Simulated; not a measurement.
All-electron atom: Cd+ in [Kr] 4d10 5s1. All-electron calculation, Dirac Kohn-Sham, LDA (Slater exchange, Perdew-Wang correlation), spin-unpolarised, spherical densities, finite nucleus; Fermi nuclear charge, rms radius 4.6087 fm. Program: a radial shooting solver on a logarithmic mesh with Libxc functionals.

Normalised radial functions P(r) = r R(r) (large component), r in bohr:

r,4p1/2,4p3/2
0.002836,0.0084,0.0043
0.003276,0.0103,0.0057
0.003783,0.0128,0.0075
0.004369,0.0160,0.0098
0.005046,0.0199,0.0128
0.005827,0.0248,0.0167
0.00673,0.0310,0.0217
0.00771,0.0383,0.0277
0.008904,0.0478,0.0357
0.01028,0.0596,0.0458
0.01188,0.0741,0.0585
0.01372,0.0917,0.0743
0.01584,0.1131,0.0937
0.01829,0.1385,0.1171
0.02113,0.1683,0.1450
0.0244,0.2025,0.1776
0.02795,0.2384,0.2125
0.03228,0.2794,0.2530
0.03728,0.3216,0.2958
0.04306,0.3622,0.3383
0.04973,0.3969,0.3766
0.05743,0.4202,0.4055
0.06632,0.4252,0.4182
0.0766,0.4046,0.4074
0.08846,0.3510,0.3653
0.1013,0.2656,0.2915
0.117,0.1370,0.1746
0.1352,-0.0262,0.0209
0.1561,-0.2107,-0.1585
0.1803,-0.3947,-0.3437
0.2082,-0.5482,-0.5062
0.2405,-0.6379,-0.6127
0.2777,-0.6333,-0.6317
0.3207,-0.5156,-0.5412
0.3674,-0.3007,-0.3511
0.4243,0.0148,-0.0562
0.4901,0.3763,0.2949
0.566,0.7243,0.6454
0.6536,0.9984,0.9344
0.7549,1.1536,1.1134
0.8718,1.1727,1.1598
1.007,1.0707,1.0824
1.163,0.8868,0.9160
1.332,0.6813,0.7186
1.538,0.4709,0.5085
1.777,0.2956,0.3276
2.052,0.1674,0.1910
2.37,0.0848,0.0999
2.737,0.0378,0.0462
3.161,0.0146,0.0187
3.65,0.0048,0.0064
4.216,0.0013,0.0018
4.83,0.0003,0.0005
5.578,0.0001,0.0001
6.442,0.0000,0.0000
7.439,0.0000,0.0000
8.592,0.0000,0.0000

4p1/2: eigenvalue -79.951 eV, 2 radial nodes at r = 0.132, 0.422 bohr, <r> = 0.938 bohr, 90 % of the charge inside 1.39 bohr. 4p3/2: eigenvalue -74.054 eV, 2 radial nodes at r = 0.138, 0.435 bohr, <r> = 0.970 bohr, 90 % of the charge inside 1.44 bohr.

The run behind this took 0.1 s (wall time) on one thread of Arm Neoverse V2. The host was shared, so the time is rough.
